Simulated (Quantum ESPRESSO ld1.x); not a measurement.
Values are calculated unless marked as measured or tabulated.
The antimony ion Sb+, configuration [Kr] 4d9.75 5s2 5p2 4f0.25 (fractional occupations, a model configuration). Level of theory: scalar-relativistic Kohn-Sham, LDA (Slater exchange, Perdew-Zunger correlation), spin-polarised, spherical densities, point nucleus; open shells are filled with parallel spins first (ld1.x of Quantum ESPRESSO 7.5).

Radial electron density D(r) = 4 pi r^2 rho(r):

| r (bohr) | D(r) (e/bohr) | spin D(r) |
|---|---|---|
| 0.001629 | 3.907 | -0.0000263 |
| 0.001927 | 5.177 | -0.0000342 |
| 0.002279 | 6.820 | -0.0000438 |
| 0.002696 | 8.927 | -0.0000551 |
| 0.003164 | 11.45 | -0.0000669 |
| 0.003743 | 14.75 | -0.0000790 |
| 0.004428 | 18.78 | -0.0000874 |
| 0.005238 | 23.62 | -0.0000860 |
| 0.006196 | 29.26 | -0.0000630 |
| 0.00733 | 35.61 | 0.00000200 |
| 0.008671 | 42.46 | 0.000144 |
| 0.01026 | 49.41 | 0.000420 |
| 0.01213 | 55.91 | 0.000920 |
| 0.01435 | 61.27 | 0.00178 |
| 0.01698 | 64.78 | 0.00319 |
| 0.02008 | 65.94 | 0.00541 |
| 0.02357 | 64.80 | 0.00854 |
| 0.02788 | 61.88 | 0.0132 |
| 0.03298 | 58.65 | 0.0193 |
| 0.03901 | 57.15 | 0.0266 |
| 0.04615 | 59.22 | 0.0344 |
| 0.05459 | 65.48 | 0.0409 |
| 0.06458 | 74.36 | 0.0442 |
| 0.0764 | 82.16 | 0.0428 |
| 0.09037 | 84.62 | 0.0379 |
| 0.1069 | 79.70 | 0.0350 |
| 0.1265 | 69.78 | 0.0435 |
| 0.1496 | 61.08 | 0.0711 |
| 0.177 | 59.40 | 0.114 |
| 0.2077 | 64.36 | 0.147 |
| 0.2457 | 69.79 | 0.143 |
| 0.2906 | 66.94 | 0.0871 |
| 0.3438 | 53.47 | 0.0160 |
| 0.4066 | 36.04 | 0.00791 |
| 0.481 | 24.28 | 0.116 |
| 0.569 | 21.85 | 0.296 |
| 0.6731 | 24.22 | 0.420 |
| 0.7963 | 24.62 | 0.396 |
| 0.9419 | 20.57 | 0.276 |
| 1.114 | 14.29 | 0.223 |
| 1.318 | 8.836 | 0.356 |
| 1.559 | 5.451 | 0.642 |
| 1.83 | 3.739 | 0.912 |
| 2.164 | 2.667 | 1.03 |
| 2.56 | 1.811 | 0.922 |
| 3.029 | 1.069 | 0.653 |
| 3.583 | 0.5198 | 0.364 |
| 4.238 | 0.2031 | 0.159 |
| 5.014 | 0.06623 | 0.0572 |
| 5.931 | 0.02496 | 0.0237 |
| 7.016 | 0.01968 | 0.0196 |
| 8.299 | 0.02367 | 0.0237 |
| 9.818 | 0.02699 | 0.0270 |
| 11.61 | 0.02507 | 0.0251 |
| 13.63 | 0.01798 | 0.0180 |
| 16.12 | 0.009003 | 0.00900 |
| 19.07 | 0.002976 | 0.00298 |
| 22.56 | 0.0006137 | 0.000614 |

D(r) has 5 maxima, at r = 0.0199, 0.0882, 0.256, 0.747, 10.1 bohr, and minima at 0.0390, 0.169, 0.551, 6.79 bohr, inside which lie 1.99, 11.20, 29.03, 49.78 electrons.

The run behind this took 0.99 s (wall time) on one thread (processor not recorded).
